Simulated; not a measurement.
Relaxation of CH6AlOSbSi (11 atoms, charge 0, multiplicity 1), to a largest force component of 0.015 eV/Å in at most 40 steps.

The calculation used an electronic-structure code, RKS r2SCAN/def2-SVP.

```xyz
11
Properties=species:S:1:pos:R:3
Al 0.724 1.706 0.933
Si 0.114 -0.359 0.020
Sb -2.206 -1.315 0.422
C 1.279 -1.190 -1.204
O 0.357 -0.272 -1.741
H 1.930 1.910 1.897
H -0.177 3.034 0.557
H -2.183 -0.598 2.043
H -2.937 0.119 -0.226
H 2.263 -0.862 -1.211
H 0.902 -2.231 -1.469
```

Problem. Where does it end, and by what steps?

Solution. The run ended unconverged. After 39 steps the energy has fallen by 0.490 eV; H7 moved furthest, 2.05 Å.

```tsv
step	energy less start (eV)	largest force component (eV/Å)	accepted
0	0.0000	3.853	yes
2	-0.3418	1.029	yes
4	-0.3875	0.405	yes
6	-0.4191	0.108	yes
8	-0.4236	0.073	yes
10	-0.4251	0.220	yes
12	-0.4303	0.093	yes
14	-0.4344	0.048	yes
16	-0.4373	0.114	yes
18	-0.4402	0.223	yes
20	-0.4552	0.087	yes
22	-0.4587	0.313	no
24	-0.4702	0.066	yes
26	-0.4685	0.263	no
28	-0.4805	0.048	yes
30	-0.4826	0.184	no
32	-0.4874	0.060	yes
34	-0.4886	0.062	yes
36	-0.4894	0.049	yes
38	-0.4898	0.018	yes
39	-0.4898	0.016	yes
```

```xyz
11
Properties=species:S:1:pos:R:3
Al 0.743 1.947 0.815
Si -0.102 -0.093 -0.209
Sb -2.204 -1.477 0.390
C 1.118 -1.057 -1.248
O 0.228 -0.170 -1.916
H 0.298 2.358 2.285
H 1.777 2.828 -0.011
H -1.758 -1.435 2.051
H -3.147 -0.055 0.602
H 2.182 -0.776 -1.306
H 0.931 -2.128 -1.432
```

The run took 67 s on 2 threads of AMD EPYC 9R45 96-Core Processor (Zen 5) (shared host), peak memory 0.23 GiB.
